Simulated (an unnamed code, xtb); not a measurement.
GFN2-xTB against PBE0-D3(BJ) for Sb2Cl2, multiplicity 1. Each level is taken at its own relaxed geometries (xtb for GFN2-xTB; the unnamed code for the rest; where no basis is named, def2-TZVP with def2 ECPs; DFT functionals carry a dispersion term only where D3 is named).

The structure compared is the lowest at PBE0-D3(BJ) among those that both levels reach and that pass the checks made (modes over 15 cm⁻¹, clear bonding, no singlet with degenerate open orbitals and, where defined, T1 under 0.022 for singlets or 0.03 for open shells and <S²> within 0.1 of the pure value). Its geometry at PBE0-D3(BJ):

```xyz
4

Sb     0.3649     0.0000    -1.2630
Sb    -0.3649     0.0000     1.2630
Cl    -1.8621     0.0000    -2.0641
Cl     1.8621     0.0000     2.0641
```
Charge 0, spin multiplicity 1.

| quantity | GFN2-xTB | PBE0-D3(BJ) | GFN2-xTB − PBE0-D3(BJ) |
|---|---|---|---|
| a cis-bent chain Cl–Sb–Sb–Cl (C2v) above a trans-bent chain Cl–Sb–Sb–Cl (C2h) [another conformation, Cl–Sb–Sb–Cl torsions 0° against 180°] (kcal/mol) | 4.1 | 2.9 | +1.2 |
| mean Cl–Sb bond (Å) | 2.373 | 2.367 | +0.006 |
| mean Sb–Sb bond (Å) | 2.698 | 2.629 | +0.069 |
| highest mode (cm⁻¹) | 315 | 356 | -41 |
| harmonic zero-point energy (kcal/mol) | 1.48 | 1.68 | -0.20 |

From some starts the two end differently, for example:
- two intended bridges, planar ring: GFN2-xTB gives network as at the start; planar, 4 bonds (2 Cl with 2 neighbours, 2 Sb with 2 neighbours) (D2h minimum); PBE0-D3(BJ) gives network as at the start; three-dimensional, 4 bonds (2 Cl with 2 neighbours, 2 Sb with 2 neighbours) (C2v minimum, after following an imaginary mode, +64.8 kcal/mol above the structure compared).
- twisted: GFN2-xTB gives network as at the start; a trans-bent chain Cl–Sb–Sb–Cl (C2h minimum); PBE0-D3(BJ) gives network as at the start; a cis-bent chain Cl–Sb–Sb–Cl (C2v minimum, +2.9 kcal/mol above the structure compared). PBE0-D3(BJ) reaches the first structure from another start.
- two intended bridges, folded: GFN2-xTB gives planar, 4 bonds (2 Cl with 2 neighbours, 2 Sb with 2 neighbours) (D2h minimum); PBE0-D3(BJ) gives a cis-bent chain Cl–Sb–Sb–Cl (C2v minimum, +2.9 kcal/mol above the structure compared).

Energy differences are electronic, without zero-point terms. The ab initio and DFT runs are restricted. Only some starts were tried; other isomers or loose complexes may lie lower. These singlets are restricted; the higher structures may have open shells. Modes are matched by rank, not by symmetry. 

PBE0-D3(BJ) is itself an approximate functional, so these are differences between two approximations. Differences are taken before rounding.
Spin–orbit coupling is left out, which matters for heavy atoms.
PBE0-D3(BJ): The multiplicity was held at 1; other spin states were not compared, and one may lie lower.
Bonds are judged by distance (1.2 times the sum of covalent radii, 1.32 for bridging hydrogen, 1.5 where pieces are held stiffly; atoms across a flat four-ring of two O, N, S or halogen bridges, and doubly bridged s-block atoms, are not joined).
